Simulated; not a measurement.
Question: The lawrencium ion Lr87+, 16 electrons, occupied as [Ne] 3s2 3p4. Calculated with a radial shooting solver on a logarithmic mesh with Libxc functionals: scalar-relativistic Kohn-Sham, SCAN, spin-polarised, spherical densities, finite nucleus; open shells are filled with parallel spins first (spin-orbit coupling, left out, can overturn this in heavy ions); meta-GGA in the generalised Kohn-Sham scheme; Fermi nuclear charge, rms radius 5.95 fm (estimated from 0.836 A^(1/3) + 0.57 fm). Some entries of the table are withheld. Estimate them.

orbital,occ.,eigenvalue (eV),r(max) (bohr)
1s up,1,-162586.8,0.006489
1s down,1,-162574.3,0.006489
2s up,1,-38549.81,0.03997
2s down,1,-38541.25,0.03999
2p up,3,-32283.78,0.03543
2p down,3,-32270.85,0.03544
3s up,1,(1),0.1108
3s down,1,(2),0.1108
3p up,3,(3),0.1149
3p down,1,(4),0.1148

Answer: 
(1) 3s up eigenvalue (eV): -15284.12
(2) 3s down eigenvalue (eV): -15240.85
(3) 3p up eigenvalue (eV): -13496.80
(4) 3p down eigenvalue (eV): -13454.28

Timing: the run behind this needed 0.15 s of wall time on one thread (processor not recorded).
